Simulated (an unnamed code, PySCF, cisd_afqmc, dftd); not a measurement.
Reaction: HBr (SMILES Br) → Br (doublet) + H (doublet) (the Br-H bond breaks)
Each species at its own B3LYP-D3(BJ)/def2-TZVP minimum (unnamed code).

Wanted: bond dissociation energy (enthalpy at 298 K, ideal-gas terms from PySCF's Hessians at B3LYP-D3(BJ)/def2-TZVP), in kJ/mol. Radicals and triplets start from unrestricted determinants; spin-orbit coupling is neglected. Correlated methods leave the cores frozen (noble-gas shells, and filled d and f shells in the p block). No relativity. AFQMC/CISD: phaseless, guided by CISD from CCSD amplitudes; bars are statistical, one sigma. Outlying blocks are dropped, and bars are widened where a walk drifts. Over all cases where full CI ran beside it in this data, AFQMC minus full CI had a median of +0.1 mEh and passed +0.4 mEh in a tenth of the cases. CBS(X,Y): correlation extrapolated as X^-3, Hartree-Fock from the larger set (Q,5: extrapolated as (X+1)exp(-9√X)). A bracket is a step between two methods taken in the basis named. Double hybrids freeze cores in their MP2 part. For partners of very few electrons the exact lower level stands in for a higher one. Spin-orbit terms, left out, reach several kcal/mol for Br and I, and more for heavier atoms.

From measured enthalpies of formation at 298 K: 87.4 kcal/mol (Active Thermochemical Tables 1.112 (ions: stationary electron), as tabulated in the package chemicals). The calculations leave out spin-orbit terms.

| level | program | bond dissociation energy (kJ/mol) | error against that value |
|---|---|---|---|
| HF/cc-pVTZ | unnamed code | 259.5 | -106.2 |
| B3LYP-D3(BJ)/def2-TZVPD | unnamed code + dftd3 | 374.2 | 8.5 |
| B2PLYP/def2-TZVPD | unnamed code | 367.6 | 1.9 |
| CCSD(T)/cc-pVDZ | unnamed code | 350.4 | -15.3 |
| CCSDT(Q)/cc-pVDZ | unnamed code | 350.8 | -14.9 |
| AFQMC/CISD/cc-pVTZ | cisd_afqmc | 369.2 ± 0.7 | 3.5 |
| CCSD(T)/CBS(cc-pVQZ,cc-pV5Z) + [CCSDT(Q) - CCSD(T)]/cc-pV5Z | unnamed code | 379.3 | 13.6 |
| CCSD(T)/CBS(cc-pVQZ,cc-pV5Z) + [CCSDT(Q) - CCSD(T)]/cc-pV5Z + [CCSDTQ - CCSDT(Q)]/cc-pVTZ | unnamed code | 379.3 | 13.6 |

The highest level lies above the measured value mainly because spin-orbit coupling, left out here, lowers the ground level of the free Br atom and so weakens the bond. Levels that land close to the measured value without this term do so partly by cancellation of errors.
